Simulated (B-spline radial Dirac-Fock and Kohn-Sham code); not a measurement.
K-line shifts caused by a second vacancy in Og

System: the Og atom in the configuration [Rn] 5f14 6d10 7s2 7p6 (predicted ground configuration).

Calculated with a radial atomic solver, using Dirac-Fock ΔSCF + Breit + QED. Each two-hole energy is an average over J within one jj subconfiguration, not an observable level; in light atoms, where LS coupling holds, the j-resolved values are not observed lines, and for a K spectator the Kα1 hypersatellite is nearly forbidden. Correlation energy is missing from these numbers.

Lines without a spectator: Kα2 (K-L2) 175396.6 eV, Kα1 (K-L3) 189961.2 eV, Kβ3 (K-M2) 208563.1 eV, Kβ1 (K-M3) 212141.1 eV. Shifts in eV with one spectator hole (a dash: not computed, or left out as unreliable):

| spectator hole | Kα2 | Kα1 | Kβ3 | Kβ1 |
| --- | --- | --- | --- | --- |
| K (1s) | +2354.6 | +2946.6 | +3210.8 | +3355.0 |
| L2 (2p1/2) | +410.2 | +706.0 | – | +1022.9 |
| L3 (2p3/2) | +114.0 | +190.3 | +395.4 | – |
| M2 (3p1/2) | – | +131.1 | +180.6 | +224.2 |
| M3 (3p3/2) | +22.51 | – | +80.0 | +93.7 |
| M4 (3d3/2) | +2.71 | +5.86 | – | – |
| M5 (3d5/2) | -2.81 | +5.66 | – | – |
